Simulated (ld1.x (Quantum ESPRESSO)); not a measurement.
**Building the TM potential for francium (PBE, scalar-relativistic).**

ld1.x (Quantum ESPRESSO) 7.5 input, shortened:

```
&input
   title='Fr', zed=87., rel=1, dft='PBE', iswitch=3,
   config='[Rn] 5f-2 6d-2 7s1 7p0'
 /
 &inputp
   pseudotype=2, tm=.true., lloc=2,
   nlcc=.true., new_core_ps=.true., rcore=2.60
 /
4
7S  1  0   1.00   0.00  3.35  3.35  0.0
7P  2  1   0.00   0.00  3.85  3.85  0.0
5F  4  3  -2.00   0.45  3.60  3.60  0.0
6D  3  2  -2.00   0.05  4.20  4.20  0.0
 &test
   configts(1)='7s1 7p0'
 /
```

All-electron outer shells of the reference configuration (PBE, scalar-relativistic, ld1.x):

| shell | level (eV) | outermost node (bohr) | outermost maximum (bohr) |
| --- | --- | --- | --- |
| 6p | -12.21 | 1.01 | 1.93 |
| 7s | -2.17 | 2.12 | 4.58 |
| 7p | -0.61 | 2.81 | 7.00 |

Calculated quality:

```json
{
 "Cutoffs needed": "6 Ry and 8 Ry (the cutoffs (Ry, on a coarse ladder) from which the occupation-weighted sum of valence levels, in a spherical-Bessel basis at the reference potential, stays within 10 and 1 mRy of its value at 400 Ry)",
 "Ghost test": "ghost states, extra bound levels that the all-electron valence spectrum of the same l lacks: p at -370.0 eV, s at -2.66 eV; a true bound ghost makes a file unfit for plane-wave use (spherical-Bessel basis up to 400 Ry, 20 bohr box)",
 "Largest excitation error": "-13 meV (all-electron minus pseudo) for 7s0.5 7p0, out of 2 test configurations"
}
```

Generation and tests took about 0.86 s on one core of a shared server CPU.
